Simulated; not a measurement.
Reactions of C3H7FGeO, SMILES `CC(C)[O][Ge][F]`.

Computed with an electronic-structure code on PBE0-D4/def2-TZVP structures; ΔE is electronic, products minus reactants. CCSD(T)/CBS adds triple-zeta CCSD(T) − MP2 to the extrapolated MP2 energy (def2 sets, frozen cores). This one scheme is used for every species, atoms too. DFT in def2-TZVPP. No spin–orbit coupling; open shells (•) take unrestricted orbitals. Spin–orbit coupling would lower the free atoms: a little for C, F, O; clearly for Ge. def2 core potentials past Kr. For Br, Ga, Ge, Hf outer-core shells are correlated without core-valence functions, so the limit isn't a true one: a few kJ/mol of doubt a bond, and 10 to 20 or more in all where bonds break to atoms. Scalar relativity is left out up to krypton. One conformer a species, not always the lowest.

```json
{"reaction": "`CC(C)[O][Ge][F]` + `CC(=O)Br` → `[F][Ge][Br]` + `CC(=O)OC(C)C`", "CCSD(T)/CBS(def2) (kJ/mol)": "-79"}
{"reaction": "`CC(C)[O][Ge][F]` + `[OH][Hf]([OH])([OH])[F]` → `CC(C)[O][Hf]([OH])([OH])[F]` + `[OH][Ge][F]`", "CCSD(T)/CBS(def2) (kJ/mol)": "?"}
{"reaction": "`CC(C)[O][Ge][F]` → `[F][GeH]` + `CC(C)=O`", "CCSD(T)/CBS(def2) (kJ/mol)": "?"}
{"reaction": "`CC(C)[O][Ge][F]` → `[OH][Ge][F]` + `C=CC`", "CCSD(T)/CBS(def2) (kJ/mol)": "67"}
{"reaction": "`CC(C)[O][Ge][F]` + H₂O → `CC(C)[O][Ge][OH]` + H–F", "CCSD(T)/CBS(def2) (kJ/mol)": "?"}
{"reaction": "`CC(C)[O][Ge][F]` + `CC[Si]F` → `C[CH2][Ge][F]` + `CC(C)O[Si]F`", "CCSD(T)/CBS(def2) (kJ/mol)": "-51"}
{"reaction": "`CC(C)[O][Ge][F]` + HCl → `CC(C)[O][Ge][Cl]` + H–F", "CCSD(T)/CBS(def2) (kJ/mol)": "-6"}
{"reaction": "`CC(C)[O][Ge][F]` + `[OH][Ga]([Br])[O][SiH3]` → `CC(C)[O][Ga]([Br])[O][SiH3]` + `[OH][Ge][F]`", "CCSD(T)/CBS(def2) (kJ/mol)": "-3"}
{"reaction": "`CC(C)[O][Ge][F]` + `C[S][Zn][F]` → `C[S][Ge][F]` + `CC(C)[O][Zn][F]`", "CCSD(T)/CBS(def2) (kJ/mol)": "54"}
{"reaction": "`CC(C)[O][Ge][F]` → 3 C• + F• + Ge• + 7 H• + O•", "CCSD(T)/CBS(def2) (kJ/mol)": "5114"}
```

**Question.** Fill in the missing values. (Estimate.)

**Answer.** The program gave: `CC(C)[O][Ge][F]` + `[OH][Hf]([OH])([OH])[F]` → `CC(C)[O][Hf]([OH])([OH])[F]` + `[OH][Ge][F]`: -11.6 kJ/mol; `CC(C)[O][Ge][F]` → `[F][GeH]` + `CC(C)=O`: +201.1 kJ/mol; `CC(C)[O][Ge][F]` + H₂O → `CC(C)[O][Ge][OH]` + H–F: +33.6 kJ/mol.

Largest T1 diagnostic: 0.016, for `CC(C)[O][Zn][F]`.

Wall-clock times of runs on species here (2 to 18 atoms): PBE0-D4/def2-TZVPP single point (23 runs), 0.15 to 11 s each on 2 to 4 threads, plus one NVIDIA H100 GPU for 7 of the runs; CCSD(T)/def2-TZVPP single point (21 runs), 0.25 s to 9.5 min each on 2 to 4 threads, plus one NVIDIA H100 GPU for 7 of the runs; PBE0-D4/def2-TZVP relaxation (23 runs), 0.65 s to 3.3 min each on 2 to 4 threads, plus one NVIDIA H100 GPU for 8 of the runs; PBE0-D4/def2-TZVP vibrational analysis (15 runs), 0.8 s to 2.3 min each on 2 to 4 threads, plus one NVIDIA H100 GPU for one of the runs. They ran on various AMD EPYC, Arm Neoverse and Intel Xeon processors (where recorded). Some hosts and some GPUs were shared, so the times are rough. The program was a development build.
